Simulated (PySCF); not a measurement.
Predicted microwave data (PBE0-D3(BJ)/def2-SVP geometry optimisation, gas phase (PySCF)) for one isomer of C5H12BN:

| Property | Result |
| --- | --- |
| Rotational constants | A = 3824, B = 1315, C = 1314 MHz |
| Dipole components | \|μa\| = 6.40 D, \|μb\| = 0.00 D, \|μc\| = 0.00 D |
| Inertial defect | -131.96 u·Å² |
| κ | -1.00 |

**Question.** Which structure is it? (One computed conformer of each.)
A. `C[N+]#[C-]->B(C)(C)C` (B(CNMe)Me3)
B. `[NH2:1][BH:2][CH:3]1[CH2:4][CH2:5][CH2:6][CH2:7]1` with N1–B2–C3–C4 122°, B2–C3–C4–C5 164°, C3–C4–C5–C6 -32°, C4–C5–C6–C7 9°, C5–C6–C7–C3 17°

**Answer.** A. It is C[N+]#[C-]->B(C)(C)C, a prolate symmetric top, point group C3v. The candidates at the same level (rigid rotor, commonest isotopes):

```
              SMILES  A (MHz)  B (MHz)  C (MHz)  μa (D)  μb (D)  μc (D)  Δ (u·Å²)  point group                        rotor
C[N+]#[C-]->B(C)(C)C     3824     1315     1314    6.40    0.00    0.00   -131.96          C3v        prolate symmetric top
           NBC1CCCC1     5935     1535     1340    1.50    0.06    1.20    -37.29      near Cs  near-prolate asymmetric top
```

`NBC1CCCC1` has A 55 % too high. In the right answer the symmetry axis of this C3v structure is a, so μb and μc vanish by symmetry. No structure here is proved a minimum.

Time and hardware: of two timed runs behind this (PBE0-D3(BJ)/def2-SVP geometry optimisation; inputs of 19 atoms), the shorter needed 78 s of wall time and the longer 90 s, on one thread of Arm Neoverse V1 (where recorded). Some hosts were shared with other jobs, which can slow a run.
